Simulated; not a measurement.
The numbers below are computed, except where a source is named.
Valence configurations of Np I (all share [Rn]). Code: a radial shooting solver on a logarithmic mesh with Libxc functionals. Model: scalar-relativistic Kohn-Sham, BLYP, spin-unpolarised, spherical densities, point nucleus. Energies are relative to 5f4 6d1 7s2; eigenvalues in eV.

[
 {"valence": "5f4 6d1 7s2", "E (eV)": "0.000", "e(5f)": "-4.029", "e(6d)": "-2.108", "e(7p)": "-", "e(7s)": "-4.174"},
 {"valence": "5f4 6d3", "E (eV)": "4.402", "e(5f)": "-2.738", "e(6d)": "-1.447", "e(7p)": "-", "e(7s)": "-"},
 {"valence": "5f3 6d1 7s2 7p1", "E (eV)": "5.475", "e(5f)": "-9.869", "e(6d)": "-4.745", "e(7p)": "-1.887", "e(7s)": "-5.863"},
 {"valence": "5f5 7s2", "E (eV)": "-0.888", "e(5f)": "-1.183", "e(6d)": "-", "e(7p)": "-", "e(7s)": "-3.727"},
 {"valence": "5f3 6d1.5 7s1.5 7p1", "E (eV)": "6.070", "e(5f)": "-9.251", "e(6d)": "-4.390", "e(7p)": "-1.807", "e(7s)": "-5.655"},
 {"valence": "5f4 6d2 7s1", "E (eV)": "2.140", "e(5f)": "-3.278", "e(6d)": "-1.706", "e(7p)": "-", "e(7s)": "-3.917"},
 {"valence": "5f4.5 6d1 7s1.5", "E (eV)": "0.432", "e(5f)": "-2.207", "e(6d)": "-1.538", "e(7p)": "-", "e(7s)": "-3.844"},
 {"valence": "5f3 6d0.5 7s1.5 7p2", "E (eV)": "9.205", "e(5f)": "-11.857", "e(6d)": "-6.169", "e(7p)": "-2.478", "e(7s)": "-6.862"},
 {"valence": "5f5 6d1 7s1", "E (eV)": "1.545", "e(5f)": "-0.755", "e(6d)": "-1.125", "e(7p)": "-", "e(7s)": "-3.591"},
 {"valence": "5f1 6d2.5 7s1.5 7p2", "E (eV)": "26.094", "e(5f)": "-19.276", "e(6d)": "-8.094", "e(7p)": "-2.641", "e(7s)": "-7.555"}
]

NIST lists [Rn] 5f4 6d1 7s2 as the ground configuration; this level of theory puts 5f5 7s2 lower, by 0.888 eV. The energies are those of spherical spin-averaged densities, not of single terms.

Timing: 10 timed runs behind this took 0.16 to 0.37 s of wall time each (median 0.17 s), on one thread (processor not recorded).
